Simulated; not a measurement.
Reactions of `C=C1CC1C`.

Isolated molecules relaxed with PBE0-D4/def2-TZVP; ΔE leaves out vibrations. CBS: MP2 limit from def2 TZ/QZ plus the TZ coupled-cluster correction, frozen cores. This one scheme is used for every species, atoms too. DFT in def2-TZVPP. Open shells (•) are unrestricted, without spin–orbit coupling. Spin–orbit coupling would lower the free atoms: a little for C. One conformer a species, not always the lowest.

| reaction | B2PLYP (kJ/mol) | CCSD(T)/CBS(def2) (kJ/mol) |
| --- | --- | --- |
| `C=C1CC1C` → `C=C=CCC` | -27 | -22 |
| `C=C1CC1C` + H–F → `C=C1CC1F` + CH₄ | 40 | 55 |
| `C=C1CC1C` + `N[Si](O)(O)O` → `CO[Si](N)(O)O` + `C=C1CC1` | 60 | 66 |
| `C=C1CC1C` → 5 C• + 8 H• | 5351 | 5383 |
| `C=C1CC1C` → `C1C[C@H]2C[C@@H]12` | -2 | -13 |
| `C=C1CC1C` → `C=CC1CC1` | -39 | -41 |
| `C=C1CC1C` → `C=C1CC1` + `[CH2]` (triplet) | 432 | 443 |
| `C=C1CC1C` + `SB(Cl)Cl` → `CSB(Cl)Cl` + `C=C1CC1` | 10 | 10 |
| `C=C1CC1C` → `C1=CCCC1` | -127 | -136 |
| `C=C1CC1C` → `C=CCC=C` | -58 | -59 |

Largest T1 diagnostic: 0.012, for `SB(Cl)Cl`.

Wall times of runs on species here: PBE0-D4/def2-TZVP vibrational analysis (13 runs), 1.2 s to 4.7 min each. They ran on 2 to 4 threads of various AMD EPYC, Arm Neoverse and Intel Xeon processors (where recorded). Some shared hosts; development build.
